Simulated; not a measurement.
Isomers of CH8BNSi, relaxed with PBE0-D4/def2-TZVP; electronic energies, one conformer each and not always the lowest. Functionals use def2-TZVPP; CBS adds triple-zeta CCSD(T) − MP2 to the MP2 limit of def2-TZVPP and def2-QZVPP.

Question: Order them by energy at frozen-core CCSD(T)/CBS, lowest first. (Estimate.)
A. `BN(C)[SiH3]`
B. `CB(N)[SiH3]`
C. `CNB[SiH3]`
D. `BCN[SiH3]`
E. `BN[SiH2]C`

Answer: E (0.0 kcal/mol), B (13.9 kcal/mol), A (19.1 kcal/mol), C (30.9 kcal/mol), D (54.4 kcal/mol).

Question: How do B3LYP-D4, ωB97M-V, MP2/CBS(def2), B3LYP place them (kcal/mol, against `BN[SiH2]C`)? (An estimate is asked.)

Answer: the program gave:
```json
{"isomer": "`BN(C)[SiH3]`", "B3LYP-D4": "18.5", "ωB97M-V": "19.5", "MP2/CBS(def2)": "19.8", "B3LYP": "19.2"}
{"isomer": "`BCN[SiH3]`", "B3LYP-D4": "53.4", "ωB97M-V": "53.9", "MP2/CBS(def2)": "55.5", "B3LYP": "53.3"}
{"isomer": "`CNB[SiH3]`", "B3LYP-D4": "29.7", "ωB97M-V": "31.5", "MP2/CBS(def2)": "33.7", "B3LYP": "29.1"}
{"isomer": "`CB(N)[SiH3]`", "B3LYP-D4": "13.0", "ωB97M-V": "14.0", "MP2/CBS(def2)": "15.8", "B3LYP": "12.9"}
```

B3LYP here is the variant with VWN-RPA as its local correlation; programs differ in this.

Wall times of runs on species here (12 atoms): PBE0-D4/def2-TZVPP single point (5 runs), 2.4 to 5 s each on 2 threads; CCSD(T)/def2-TZVPP single point (5 runs), 3.9 s to 12 min each on 2 threads, plus one NVIDIA H100 GPU for one of the runs. They ran on Arm Neoverse V1 or Intel Xeon 6975P-C (where recorded). Some hosts and some GPUs were shared with other jobs. The program was a development build.
